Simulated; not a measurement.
Q: All-electron atom: Hs I in [Rn] 5f14 6d6 7s2 (the NIST ground configuration). Calculated with a radial shooting solver on a logarithmic mesh with Libxc functionals: scalar-relativistic Kohn-Sham, B86b exchange with PBE correlation, spin-polarised, spherical densities, finite nucleus; open shells are filled with parallel spins first (spin-orbit coupling, left out, can overturn this in heavy ions); Fermi nuclear charge, rms radius 5.97 fm (estimated from 0.836 A^(1/3) + 0.57 fm). Some entries of the table are withheld. Estimate them.

orbital  occ.  eigenvalue (eV)  <1/r> (bohr^-1)  <r^2> (bohr^2)
1s down     1        -174136.9            170.6       0.0001598
1s up       1        -174136.9            170.6       0.0001598
2s up       1        -34819.12            40.31        0.002334
2s down     1        -34819.02            40.31        0.002334
2p up       3        -26828.94            29.84        0.002340
2p down     3        -26828.85            29.84        0.002340
3s up       1        -9230.221            14.50         0.01511
3s down     1        -9230.189            14.50         0.01511
3p up       3        -7085.769            11.65         0.01764
3p down     3        -7085.736            11.65         0.01764
3d up       5        -5679.074            10.56         0.01498
3d down     5        -5679.008            10.56         0.01498
4s up       1        -2575.466            6.352         0.06770
4s down     1        -2575.387            6.352         0.06770
4p up       3        -1880.341            5.269         0.08395
4p down     3        -1880.271            5.269         0.08395
4d up       5        -1344.438            4.727         0.09053
4d down     5        -1344.353            4.727         0.09053
4f up       7        -831.6627            4.376         0.08286
4f down     7        -831.5826            4.376         0.08286
5s up       1        -637.8147            2.989          0.2657
5s down     1        -637.6178            2.989          0.2657
5p up       3        -409.3956            2.477          0.3520
5p down     3        -409.2279            2.477          0.3520
5d up       5        -218.1732            2.104          0.4597
5d down     5        -218.0129            2.104          0.4593
6s up       1        -104.8209            1.316           1.177
6s down     1        -103.9663            1.323           1.166
6p up       3         -47.7529              (1)             (2)
6p down     3         -46.0840              (3)             (4)
5f up       7              (5)            1.625          0.7600
5f down     7              (6)            1.631          0.7500
7s up       1          -8.3517           0.4626           8.484
7s down     1          -6.6968           0.4415           9.372
6d up       5          -5.9917           0.6286           5.024
6d down     1          -3.8929           0.6131           5.605
7p up       0          -1.3081           0.2687           26.12

A: 
(1) 6p up <1/r> (bohr^-1): 1.005
(2) 6p up <r^2> (bohr^2): 1.894
(3) 6p down <1/r> (bohr^-1): 1.014
(4) 6p down <r^2> (bohr^2): 1.867
(5) 5f up eigenvalue (eV): -42.9665
(6) 5f down eigenvalue (eV): -42.5652

The run behind this needed 0.51 s on one thread (processor not recorded).
